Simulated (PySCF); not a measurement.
Input for PySCF:
```python
from pyscf import gto, scf, dft, solvent

mol = gto.Mole()
mol.atom = '''
    C    -0.613253    0.109706    0.058340
    F     0.723739   -0.129472   -0.068851
    H    -0.887410   -0.048861    1.101904
    H    -0.802105    1.141551   -0.239927
    H    -1.144622   -0.585684   -0.592360
'''
mol.basis = 'def2-svpd'
mol.charge = 0
mol.spin = 0
mol.verbose = 3
mol.build()

mf = dft.RKS(mol)
mf.xc = 'pbe'
mf = mf.ddCOSMO()
mf.with_solvent.eps = 35.688
mf.kernel()
mf.analyze()
```

Q: Predict the total energy from PySCF with PBE/def2-SVPD, ddCOSMO(acetonitrile).

A: -139.492625 Ha

Q: Estimate the number of basis functions that PBE/def2-SVPD, ddCOSMO(acetonitrile) returns for this input.

A: 67

Q: Estimate the nuclear repulsion energy that PBE/def2-SVPD, ddCOSMO(acetonitrile) returns for this input.

A: 37.7337 Eh

Q: Give the HOMO energy at the level PBE/def2-SVPD, ddCOSMO(acetonitrile).

A: -8.05 eV
